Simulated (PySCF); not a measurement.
A species of formula C5H14N2Si2 has this rotational fingerprint, computed with PBE0/pcSseg-1 in PySCF (dipole) on a GFN2-xTB geometry, gas phase:

```
Rotational constants : A = 2427, B = 509.7, C = 460.2 MHz
Dipole components    : |μa| = 3.48 D, |μb| = 2.67 D, |μc| = 1.55 D
Inertial defect      : -101.66 u·Å²
κ                    : -0.95
```

Question: Which candidate fits, each taken in the one conformer that was computed?
A. `[CH3:1][SiH2:2][CH2:3][Si@@H:4]([C:5]#[N:6])[N:7]([CH3:8])[CH3:9]` with C1–Si2–C3–Si4 60°, Si2–C3–Si4–C5 47°, C3–Si4–N7–C8 -158°
B. `[CH3:1]/[CH:2]=[CH:3]/[Si@H:4]1[CH2:5][CH2:6][NH:7][SiH2:8][NH:9]1` with C2–C3–Si4–C5 -118°, C3–Si4–C5–C6 160°, Si4–C5–C6–N7 -65°, C5–C6–N7–Si8 68°, C6–N7–Si8–N9 -41°
C. `[CH3:1][N:2]([CH3:3])[SiH2:4][CH2:5][SiH2:6][CH2:7][C:8]#[N:9]` with C1–N2–Si4–C5 -38°, N2–Si4–C5–Si6 90°, Si4–C5–Si6–C7 69°, C5–Si6–C7–C8 59°
D. `[CH2:1]=[CH:2][CH2:3][N:4]1[SiH2:5][CH2:6][NH:7][Si@H:8]1[CH3:9]` with C1–C2–C3–N4 -126°, C2–C3–N4–Si5 -91°, C3–N4–Si5–C6 180°, N4–Si5–C6–N7 -18°, Si5–C6–N7–Si8 25°, C6–N7–Si8–C9 -140°

Answer: C. It is CN(C)[SiH2]C[SiH2]CC#N, a near-prolate asymmetric top, point group C1. The candidates at the same level (rigid rotor, commonest isotopes):

```json
{"SMILES": "C=CCN1[SiH2]CN[Si@H]1C", "A (MHz)": "1678", "B (MHz)": "959.7", "C (MHz)": "684.2", "μa (D)": "0.50", "μb (D)": "0.41", "μc (D)": "0.13", "Δ (u·Å²)": "-89.12", "point group": "C1", "rotor": "asymmetric top"}
{"SMILES": "C/C=C/[Si@H]1CCN[SiH2]N1", "A (MHz)": "2187", "B (MHz)": "633.0", "C (MHz)": "549.6", "μa (D)": "1.53", "μb (D)": "0.01", "μc (D)": "0.85", "Δ (u·Å²)": "-109.92", "point group": "C1", "rotor": "asymmetric top"}
{"SMILES": "C[SiH2]C[Si@@H](C#N)N(C)C", "A (MHz)": "1682", "B (MHz)": "675.6", "C (MHz)": "541.1", "μa (D)": "0.90", "μb (D)": "4.12", "μc (D)": "0.99", "Δ (u·Å²)": "-114.54", "point group": "C1", "rotor": "asymmetric top"}
{"SMILES": "CN(C)[SiH2]C[SiH2]CC#N", "A (MHz)": "2427", "B (MHz)": "509.7", "C (MHz)": "460.2", "μa (D)": "3.48", "μb (D)": "2.67", "μc (D)": "1.55", "Δ (u·Å²)": "-101.66", "point group": "C1", "rotor": "near-prolate asymmetric top"}
```

`C[SiH2]C[Si@@H](C#N)N(C)C` has B 33 % too high; `C/C=C/[Si@H]1CCN[SiH2]N1` has B 24 % too high; `C=CCN1[SiH2]CN[Si@H]1C` has B 88 % too high. No structure here is proved a minimum.

Time and hardware: 4 timed runs behind this (PBE0/pcSseg-1 NMR shielding; inputs of 23 atoms) needed 40 to 68 s of wall time each, on one thread of various Arm Neoverse and Intel Xeon processors. The hosts were shared with other jobs, which can slow a run.
